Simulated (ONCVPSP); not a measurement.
# thorium (Th): excitation energies, all-electron against ONCV

ONCVPSP 4.0.1 input, shortened (lines: element, Z, core and valence counts, functional; n l f; lmax; l rc ep ncon nbas qcut; lloc lpopt rc5 dvloc0; l nproj debl; icmod fcfact rcfact), PBEsol, scalar-relativistic:

```
  Th 90.00   13    4  -116133      upf
    1    0    2.00
    2    0    2.00
    2    1    6.00
    3    0    2.00
    3    1    6.00
    3    2   10.00
    4    0    2.00
    4    1    6.00
    4    2   10.00
    4    3   14.00
    5    0    2.00
    5    1    6.00
    5    2   10.00
    6    0    2.00
    6    1    6.00
    6    2    2.50
    7    0    1.50
    3
    0    2.40    0.00    3    7    4.70
    1    2.00    0.00    4    8    4.20
    2    3.55    0.00    4    9    5.20
    3    3.80    0.26    3    7    2.60
    4    5    1.30    1.00
    0    2    1.60
    1    1    2.70
    2    2    2.00
    3    2    2.90
    0    0.00    0.00
```

In the f channel the program set the typed energies aside and used -0.123, 2.777 Ha.

Energies are relative to the spin-unpolarised reference configuration 6s2 6p6 6d2.5 7s1.5; without spin polarisation the order of configurations can differ from experiment.

| valence configuration | charge | ΔE all-electron (eV) | error AE − PS (meV) |
| --- | --- | --- | --- |
| 6s2 6p6 6d2 7s1 | +1 | 6.235 | -0.6 |
| 5f1 6s2 6p6 6d2 7s0 | +1 | 7.290 | +1037 |

Problem. What are ΔE and the potential's error for 6s2 6p6 6d2 7s0?

Solution. ΔE = 18.439 eV all-electron; the error (AE − PS) is -6.9 meV.

Problem. What are ΔE and the potential's error for 6s2 6p6 6d2 7s2?

Solution. ΔE = -0.695 eV all-electron; the error (AE − PS) is 0.0 meV.

These tests converged, but a pseudo level misses the all-electron one widely, so the file describes the atom poorly there or has found another state: 5f1 6s2 6p6 6d2 7s0: 5f by 2.2 eV.

Note: ghosts flagged at negative energy: s at -115.6 eV, p at -52.8 eV; GHOST(+) flagged for f at 72.5 eV, d at 79.1 eV. A true bound ghost makes a file unfit for plane-wave use.

The ONCVPSP run behind this took 7.2 s on one thread (processor not recorded).
